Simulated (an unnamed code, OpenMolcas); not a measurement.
# C5H9NO (N-methylpyrrolidone (NMP)): methods side by side

The species is C5H9NO (16 atoms), meant as a singlet with charge 0. SMILES: `CN1CCCC1=O`. Geometry: relaxed at PBE0-D4/def2-TZVP. This is one conformer, not always the lowest.

Each level gives the vertical energy of the triplet above the singlet (eV). The values are calculated.

```csv
level,kind,program,value (eV),CPU time (all runs)
SVWN5/6-31G* (spherical functions),LDA,unnamed code,5.27,36 s
PBE/6-31G* (spherical functions),GGA,OpenMolcas,5.14,-
TPSS/6-31G* (spherical functions),meta-GGA,OpenMolcas,5.12,-
B3LYP/6-31G* (spherical functions),global hybrid,unnamed code,5.24,79 s
PBE0/6-31G* (spherical functions),global hybrid,unnamed code,5.25,69 s
CAM-B3LYP/6-31G* (spherical functions),range-separated hybrid,unnamed code,5.34,80 s
B2PLYP/6-31G* (spherical functions),double hybrid,unnamed code,5.64,1.8 min
MP2/6-31G* (spherical functions),perturbation theory,unnamed code,6.22,46 s
CCSD/6-31G* (spherical functions),coupled cluster or CI,unnamed code,5.67,16 min
```

The values span 5.12 to 6.22 eV. Times are those of the runs behind each value, whatever else they computed, on shared processors of several kinds: orders of magnitude only.

Hardware used for the timed runs behind this: one thread of Arm Neoverse V2 or Intel Xeon 6975P-C (Granite Rapids). The hosts were shared with other jobs. The unnamed code was a development build.
